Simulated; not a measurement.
Consider the ligand exchange at the Al–N bond: `[CH3][Al]([Cl])[N]=C=O` + `O=C/C=C\O` → `[CH3][Al-]1([Cl])[O]C=CC=[O+]1` + `N=C=O`.

Computed with an electronic-structure code on PBE0-D4/def2-TZVP structures; ΔE is electronic, products minus reactants. CBS: MP2 limit from def2 TZ/QZ plus the TZ coupled-cluster correction, frozen cores. This one scheme is used for every species. DFT in def2-TZVPP. B3LYP here is the variant with VWN-RPA as its local correlation; programs differ in this. Each species was taken in one conformer, which may not be the lowest.

`[CH3][Al]([Cl])[N]=C=O`:

```xyz
9

C    -1.009    0.107   -1.401
Al   -0.204   -0.639    0.182
Cl   -0.677   -2.547    0.897
N     0.988    0.267    1.112
C     1.802    0.755    1.840
O     2.595    1.245    2.539
H    -0.244    0.327   -2.152
H    -1.743   -0.567   -1.848
H    -1.506    1.053   -1.169
```

`O=C/C=C\O`:

Z-matrix (Å, degrees):
```
C
C 1 1.428
O 1 1.235 2 123.3
H 1 1.103 2 117.8 3 -180.0
C 2 1.361 1 118.6 3 0.0
H 2 1.080 1 120.8 3 -180.0
O 5 1.306 2 123.5 1 -0.0
H 5 1.088 2 122.4 1 180.0
H 7 1.010 5 105.2 2 -0.0
```

`[CH3][Al-]1([Cl])[O]C=CC=[O+]1`:

Cartesian coordinates in Å:
```
C 2.358 0.858 0.479
Al 1.007 -0.385 -0.130
Cl 1.577 -2.261 -0.941
O -0.267 -0.738 1.143
C -1.519 -0.688 0.958
C -2.151 -0.222 -0.188
C -1.428 0.296 -1.255
O -0.165 0.362 -1.328
H 3.035 1.135 -0.333
H 1.921 1.780 0.874
H 2.971 0.419 1.271
H -2.136 -1.035 1.793
H -3.230 -0.225 -0.234
H -1.974 0.703 -2.111
```

`N=C=O`:

Cartesian coordinates in Å:
```
N -0.269 0.716 -0.027
C -0.077 -0.464 0.142
O -0.018 -1.601 0.368
H 0.363 1.349 -0.483
```

(1) Is it downhill or uphill in electronic energy at CCSD(T)/CBS, and by how much? (Estimate.)

(2) What do these levels give: B3LYP-D4, BHLYP-D4, ωB97X-V, PBE, B3LYP, HF/CBS(def2)? (Best estimate.)

Largest T1 diagnostic among the species: 0.018.

## Answers

(1) The calculation gave: Downhill: ΔE = -117.3 kJ/mol.

(2) The calculation gave: B3LYP-D4 -118.8, BHLYP-D4 -128.6, ωB97X-V -119.2, PBE -99.0, B3LYP -106.8, HF/CBS(def2) -128.4 kJ/mol.

The D4 term adds −12.1 kJ/mol with B3LYP and −6.9 kJ/mol with PBE0; it sums over pairs of atoms, weighted by their polarisabilities, and B3LYP, whose exchange is more repulsive, gets the larger term. From PBE to PBE0 (25 % exact exchange), in def2-TZVPP and without D4, ΔE moves by −9.0 kJ/mol.

Wall-clock times of runs on species here (4 to 14 atoms): PBE0-D4/def2-TZVPP single point (4 runs), 1.1 to 3.7 s each on 2 to 4 threads, plus one NVIDIA H100 GPU for one of the runs; B3LYP-D4/def2-TZVPP single point (4 runs), 1.5 to 4.9 s each on 2 to 4 threads, plus one NVIDIA H100 GPU for one of the runs; PBE0-D4/def2-TZVP relaxation (4 runs), 13 to 60 s each on 2 to 4 threads, plus one NVIDIA H100 GPU for one of the runs; PBE0-D4/def2-TZVP vibrational analysis (4 runs), 16 s to 2.5 min each on 2 to 4 threads, plus one NVIDIA H100 GPU for one of the runs. They ran on AMD EPYC 7R13 or Arm Neoverse V1 (where recorded). Some hosts and some GPUs were shared, and the program was a development build.
